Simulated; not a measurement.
A geometry optimisation was started from the structure below. WH, multiplicity 6.

```xyz
2

W      0.0007     0.0005    -0.9674
H     -0.0007    -0.0005     0.9674
```
Charge 0, spin multiplicity 6.

Method: r2SCAN/def2-TZVP with def2 ECPs, unrestricted as run.

After 5 energy evaluations the energy has fallen by 5.61 kcal/mol and the intended bonds are there. The end point (C∞v): minimum.

Final geometry:
```xyz
2

W      0.0006     0.0004    -0.8574
H     -0.0006    -0.0004     0.8574
```

No other multiplicity that converged ends lower. At the end point <S²> = 8.78. Spin–orbit coupling is left out, which matters for heavy atoms. Bonds are judged by distance (1.2 times the sum of covalent radii, 1.32 for bridging hydrogen, 1.5 where pieces are held stiffly; atoms across a flat four-ring of two O, N, S or halogen bridges, and doubly bridged s-block atoms, are not joined).
